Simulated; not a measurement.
Cf93+, configuration [He] 2s2 2p1.

All-electron calculation, Dirac Kohn-Sham, PBE, spin-unpolarised, spherical densities, point nucleus; open shells are shared between the two j in proportion to 2j + 1. Program: a radial shooting solver on a logarithmic mesh with Libxc functionals.

Energy parts (hartree):
| part | energy |
|---|---|
| total | -15278.0394 |
| kinetic | 21863.6449 |
| electron-nucleus | -37425.9562 |
| Hartree | 406.0890 |
| exchange-correlation | -121.8170 |

Orbitals (lengths in bohr, moments of r in powers of bohr; <r^-3> diverges for s and p1/2; r(90%) holds 90 % of the orbital's charge):
| orbital | occ. | eigenvalue (hartree) | <r^2> | <r^-3> | r(90%) | <r> |
|---|---|---|---|---|---|---|
| 1s1/2 | 2 | -5466.315 | 0.0002155 | - | 0.0230 | 0.01233 |
| 2s1/2 | 2 | -1376.439 | 0.002966 | - | 0.0785 | 0.04948 |
| 2p1/2 | 0.333333 | -1360.279 | 0.001982 | - | 0.0671 | 0.03943 |
| 2p3/2 | 0.666667 | -1149.216 | 0.003005 | 49030 | 0.0805 | 0.04979 |

The highest occupied level is 2p3/2 at -31272 eV. Summed over all electrons, <r^2> = 0.009027 bohr^2, which gives a Langevin (diamagnetic) susceptibility term of -0.00715 x 10^-6 cm^3/mol.

Cost: the calculation behind this needed 0.03 s on one thread (processor not recorded).
